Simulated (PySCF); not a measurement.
Distorted geometries of [At3]−

[At3]− (triplet). PySCF 2.14.0, UKS B3LYP, At def2-SVP with ECP60; non-relativistic Hamiltonian with scalar-relativistic core potentials where named; density fitting; no spin-orbit coupling. Relaxed geometry:

```xyz
3

At    2.8097   -0.8355    0.0000
At   -2.1528    1.9898    0.0000
At   -0.6569   -1.1543    0.0000
```

**Question.** Order these distorted geometries by energy above the relaxed one, lowest first.
A.
```xyz
3

At    2.8638   -0.7198   -0.1040
At   -2.0894    1.7745    0.0942
At   -0.7743   -1.0546    0.0098
```
B.
```xyz
3

At    2.7676   -0.8480   -0.0224
At   -2.1262    2.0026    0.0235
At   -0.6414   -1.1545   -0.0011
```
C.
```xyz
3

At    3.0051   -0.8941   -0.0882
At   -2.2514    2.0341   -0.0465
At   -0.7537   -1.1399    0.1348
```

**Answer.** B (0.00 eV), C (0.05 eV), A (0.20 eV).

**Question.** Which forces (eV/Å) act in the one that lies 0.00 eV up?

**Answer.** 
```
At   0.12  0.02  0.00
At   0.00  0.00  0.00
At  -0.12 -0.01  0.00
```
Forces carry noise of the integration grid, about 0.01 to 0.03 eV/Å.

Open shells may have lower solutions than the one found.

Run times: 4 timed runs behind this (inputs of 3 atoms) needed 3.8 to 41 s of wall time each, on 2 threads of Arm Neoverse V1. The hosts were shared with other jobs, which can slow a run.
